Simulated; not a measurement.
The structure below was handed to an optimiser as a first guess. Zn(Et)(SH), reference geometry (rough xTB geometry).

```xyz
10

Zn    -0.2871     1.0537     0.9002
C      0.4042    -0.7341     0.1605
C      0.3646    -0.8391    -1.3588
H     -0.1975    -1.5311     0.5939
H      1.4257    -0.8777     0.5075
H      0.9894    -0.0827    -1.8296
H     -0.6500    -0.7339    -1.7424
H      0.7352    -1.8181    -1.6680
S     -1.0511     3.0693     1.7298
H     -1.7334     2.4937     2.7068
```
Charge 0, spin multiplicity 1.

What does the optimisation end at, by PBE0/def2-TZVP, restricted?

After 34 energy evaluations the energy has fallen by 3.80 kcal/mol and the intended bonds are there, in a shape that is linear at zinc (C–Zn–S). The end point (C1): minimum.

Final geometry:
```xyz
10

Zn    -0.1275     0.9752     1.0229
C      0.4569    -0.6961     0.2063
C      0.2875    -0.7869    -1.3085
H     -0.0909    -1.5052     0.7007
H      1.5074    -0.8374     0.4820
H      0.8510    -0.0101    -1.8314
H     -0.7574    -0.6820    -1.6113
H      0.6374    -1.7508    -1.6934
S     -0.7475     2.8549     1.9394
H     -2.0168     2.4384     2.0932
```

Bonds are judged by distance (1.2 times the sum of covalent radii, 1.32 for bridging hydrogen, 1.5 where pieces are held stiffly; atoms across a flat four-ring of two O, N, S or halogen bridges, and doubly bridged s-block atoms, are not joined).
